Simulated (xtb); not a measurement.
xtb input:

```bash
xtb mol.xyz --gfn 2 --ohess tight --chrg 0 --uhf 0
```
mol.xyz:
```
4

Pb     0.02976655     0.00314536     1.51236619
Pb     0.02339563     0.01540443    -1.50334760
H      1.73848513    -0.03938407     1.96586157
H     -1.73107321    -0.03615608    -1.92612200
```

Question: Predict the final energy.

Answer: -5.59942 Eh (GFN2-xTB). The optimisation ends on trans-bent (C2h) Pb2H2, which at this level is a saddle point with one imaginary frequency (133i cm⁻¹), not a minimum.
